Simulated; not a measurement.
Program: an electronic-structure code. Geometries: PBE0-D4/def2-TZVP. ΔE: electronic, gas phase. CCSD(T)/CBS is the MP2 limit (def2-TZVPP, def2-QZVPP) plus CCSD(T) − MP2 in def2-TZVPP, frozen cores. This one scheme is used for every species. DFT in def2-TZVPP. Elements past krypton have def2 core potentials. For Sn outer-core shells are correlated without core-valence functions, which leaves a few kJ/mol of doubt a bond. One conformer a species, not always the lowest.

Consider the redistribution: `[CH3][AlH][SnH2][SiH3]` + `BC` → `[BH2][SnH2][SiH3]` + `[CH3][AlH][CH3]`.

```json
{"level": "PBE0-D4", "ΔE (kJ/mol)": "69.7"}
{"level": "PBE", "ΔE (kJ/mol)": "67.5"}
{"level": "MP2/def2-TZVPP", "ΔE (kJ/mol)": "62.2"}
{"level": "SCS-MP2/def2-QZVPP", "ΔE (kJ/mol)": "62.3"}
```

(1) What does CCSD(T)/CBS give? (An estimate is asked.)

Largest T1 diagnostic among the species: 0.014.

Answers

(1) The calculation gave: +63.5 kJ/mol. The listed levels differ from it by 6.2, 4.0, -1.3, -1.2 kJ/mol.

In def2-TZVPP, CCSD(T) changes the Hartree–Fock value by −5.5 kJ/mol (the triples alone add −0.3 kJ/mol) and MP2 changes it by −4.3 kJ/mol.

CCSD(T)/CBS has its own doubt, a few kJ/mol and more with outer-core shells, so smaller differences from it don't rank the levels.

Wall-clock times of runs on species here (7 to 13 atoms): PBE0-D4/def2-TZVPP single point (4 runs), 1.3 to 4.6 s each on 2 to 4 threads; PBE0-D4/def2-TZVP vibrational analysis (3 runs), 38 s to 2.3 min each on 2 threads. They ran on Arm Neoverse V1 or Arm Neoverse V2 (where recorded). Some hosts were shared with other jobs. The program was a development build.
